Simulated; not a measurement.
Harmonic frequencies (cm⁻¹) at PBE0-D4/def2-TZVP from the program: 63, 79, 305, 374, 402, 554, 650, 694, 1062, 1243, 1275, 1449, 1953, 3007, 3050.

Each molecule was computed in one conformer, which needn't be the lowest.

Task: Which molecule is it?
A. `CSC#C[SeH]`
B. `C1[SiH2][Se]1`
C. `FC1(F)N[SiH2]1`
D. `F[CH2][AlH][Br]`

Result: D.

Wall times of runs on species here: PBE0-D4/def2-TZVP vibrational analysis (4 runs), 70 s to 2.4 min each. They ran on 2 to 4 threads of Arm Neoverse V1 or Intel Xeon Platinum 8581C (where recorded). Some shared hosts; development build.
